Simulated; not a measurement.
Values are calculated unless marked as measured or tabulated.
Cf+, configuration [Rn] 5f10 7s1 (the NIST ground configuration).

Level of theory: scalar-relativistic Kohn-Sham, LDA (Slater exchange, Perdew-Wang correlation), spin-polarised, spherical densities, finite nucleus; open shells are filled with parallel spins first (spin-orbit coupling, left out, can overturn this in heavy ions); Fermi nuclear charge, rms radius 5.84 fm (estimated from 0.836 A^(1/3) + 0.57 fm) (a radial shooting solver on a logarithmic mesh with Libxc functionals).

Energy parts (hartree):
total: -32896.9219
kinetic: 39750.7103
electron-nucleus: -84253.5064
Hartree: 12119.9682
exchange-correlation: -514.0939

Orbitals (lengths in bohr, moments of r in powers of bohr; <r^-3> diverges for s and p1/2; r(max) is where P^2 peaks):
orbital  occ.  eigenvalue (hartree)    r(max)       <r^4>  <r^-3>      <r>
1s up       1             -4975.668  0.007219   1.392e-07       -  0.01241
1s down     1             -4975.668  0.007219   1.392e-07       -  0.01241
2s up       1             -953.8873   0.04373  0.00001844       -  0.05202
2s down     1             -953.8860   0.04373  0.00001844       -  0.05202
2p up       3             -774.3048   0.03807  0.00001795   62400  0.04936
2p down     3             -774.3035   0.03807  0.00001795   62400  0.04936
3s up       1             -245.8146    0.1243   0.0006486       -   0.1344
3s down     1             -245.7964    0.1243   0.0006486       -   0.1344
3p up       3             -196.6847    0.1287   0.0008131   15520   0.1401
3p down     3             -196.6656    0.1287   0.0008131   15520   0.1401
3d up       5             -157.9971    0.1055   0.0006333    1622   0.1279
3d down     5             -157.9815    0.1055   0.0006333    1622   0.1278
4s up       1             -65.00582    0.2759     0.01270       -   0.2891
4s down     1             -64.99222    0.2759     0.01269       -   0.2891
4p up       3             -48.99167    0.2979     0.01823    4221   0.3142
4p down     3             -48.97899    0.2980     0.01822    4220   0.3142
4d up       5             -34.27649    0.3004     0.02246   407.1   0.3249
4d down     5             -34.26252    0.3004     0.02244   407.1   0.3248
4f up       7             -19.19575    0.2574     0.02340   93.37   0.3157
4f down     7             -19.17647    0.2575     0.02335   93.38   0.3156
5s up       1             -15.02308    0.5634      0.2106       -   0.5894
5s down     1             -14.96545    0.5630      0.2096       -   0.5887
5p up       3              -9.90917    0.6296      0.3554    1075   0.6672
5p down     3              -9.83805    0.6290      0.3538    1080   0.6663
5d up       5              -4.92673    0.7042      0.6959   86.37   0.7737
5d down     5              -4.84519    0.7031      0.6945   86.79   0.7727
5f up       7              -0.43413    0.8724       7.375   9.712    1.185
5f down     3              -0.35584    0.8721       8.629   9.531    1.208
6s up       1              -2.34897     1.185       5.165       -    1.300
6s down     1              -2.27544     1.187       5.279       -    1.306
6p up       3              -1.16541     1.441       14.48   160.8    1.650
6p down     3              -1.10910     1.449       14.97   156.5    1.663
7s up       1              -0.36764     3.074       281.5       -    3.507
7s down     0              -0.33272     3.101       315.9       -    3.584

The highest occupied level is 5f down at -9.683 eV. The spin density at the nucleus is 274.0 e/bohr^3 (1s 0.9, 2s -2.9, 3s -13.0, 4s 9.3, 5s -48.2, 6s 39.1, 7s 288.9). The density falls to 0.001 e/bohr^3 at r = 4.39 bohr.

The calculation behind this took 3.9 s of wall time on one thread (processor not recorded).
